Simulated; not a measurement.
`NC[SiH](N)N` + `CO[SiH](N)F` → `CO[SiH](N)N` + `NC[SiH](N)F`  (redistribution)

Computed with an electronic-structure code on PBE0-D4/def2-TZVP structures; ΔE is electronic, products minus reactants. CCSD(T)/CBS adds triple-zeta CCSD(T) − MP2 to the extrapolated MP2 energy (def2 sets, frozen cores). DFT in def2-TZVPP. Each species was taken in one conformer, which may not be the lowest.

| level | ΔE (kcal/mol) |
| --- | --- |
| PBE-D4 | -3.0 |
| r2SCAN | -2.8 |
| MP2/def2-TZVPP | -3.3 |
| SCS-MP2/def2-TZVPP | -3.2 |

**Question.** What does CCSD(T)/CBS give? (Best estimate.)

**Answer.** Computed: -3.0 kcal/mol. The listed levels differ from it by 0.0, 0.2, -0.3, -0.2 kcal/mol.

Largest T1 diagnostic among the species: 0.011.

CCSD(T)/CBS has its own doubt, a few kJ/mol and more with outer-core shells, so smaller differences from it don't rank the levels.

Wall times of runs on species here: PBE0-D4/def2-TZVP vibrational analysis (3 runs), 87 s to 3.5 min each. They ran on 4 threads of Arm Neoverse V1 or Intel Xeon Platinum 8259CL (where recorded). Some shared hosts; development build.
